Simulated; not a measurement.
Values are calculated unless marked as measured or tabulated.
Pa I, configuration [Rn] 5f2 6d1 7s2. Code: a radial shooting solver on a logarithmic mesh with Libxc functionals. Model: Dirac Kohn-Sham, PBEsol, spin-unpolarised, spherical densities, finite nucleus; open shells fill j = l - 1/2 first; Fermi nuclear charge, rms radius 5.6995 fm.

Unscreened Slater integrals over Kohn-Sham orbitals (eV). Large and small components are both included. Empty in this configuration: 6d5/2.

\begin{tabular}{lr}
integral & value \\ \hline
F0(5f5/2,5f5/2) & 15.769 \\
F2(5f5/2,5f5/2) & 7.5521 \\
F4(5f5/2,5f5/2) & 4.8334 \\
F0(5f5/2,6d3/2) & 9.5138 \\
F2(5f5/2,6d3/2) & 3.2691 \\
G1(5f5/2,6d3/2) & 2.4613 \\
G3(5f5/2,6d3/2) & 1.6752 \\
F0(5f5/2,7s1/2) & 7.4148 \\
G3(5f5/2,7s1/2) & 0.61191 \\
F0(5f5/2,6p3/2) & 13.650 \\
F2(5f5/2,6p3/2) & 6.2545 \\
G2(5f5/2,6p3/2) & 4.5783 \\
G4(5f5/2,6p3/2) & 3.2873 \\
F0(5f5/2,6d5/2) & 9.0319 \\
F2(5f5/2,6d5/2) & 2.9518 \\
F4(5f5/2,6d5/2) & 1.5966 \\
G1(5f5/2,6d5/2) & 2.1195 \\
G3(5f5/2,6d5/2) & 1.4528 \\
G5(5f5/2,6d5/2) & 1.0579 \\
F0(6d3/2,6d3/2) & 7.6569 \\
F2(6d3/2,6d3/2) & 3.8884 \\
F0(6d3/2,7s1/2) & 6.5291 \\
G2(6d3/2,7s1/2) & 2.5399 \\
F0(6d3/2,6p3/2) & 9.2458 \\
F2(6d3/2,6p3/2) & 4.1827 \\
G1(6d3/2,6p3/2) & 4.5740 \\
G3(6d3/2,6p3/2) & 2.8281 \\
F0(6d3/2,6d5/2) & 7.4075 \\
F2(6d3/2,6d5/2) & 3.7426 \\
G2(6d3/2,6d5/2) & 3.7339 \\
G4(6d3/2,6d5/2) & 2.4270 \\
F0(7s1/2,7s1/2) & 5.9290 \\
F0(7s1/2,6p3/2) & 7.2803 \\
G1(7s1/2,6p3/2) & 0.80326 \\
F0(7s1/2,6d5/2) & 6.3881 \\
G2(7s1/2,6d5/2) & 2.6671 \\
F0(6p3/2,6p3/2) & 12.633 \\
F2(6p3/2,6p3/2) & 6.8840 \\
F0(6p3/2,6d5/2) & 8.8103 \\
F2(6p3/2,6d5/2) & 3.8144 \\
G1(6p3/2,6d5/2) & 3.9645 \\
G3(6p3/2,6d5/2) & 2.4560 \\
F0(6d5/2,6d5/2) & 7.1812 \\
F2(6d5/2,6d5/2) & 3.6267 \\
F4(6d5/2,6d5/2) & 2.3531 \\
\end{tabular}

The run behind this took 0.22 s (wall time) on one thread (processor not recorded).
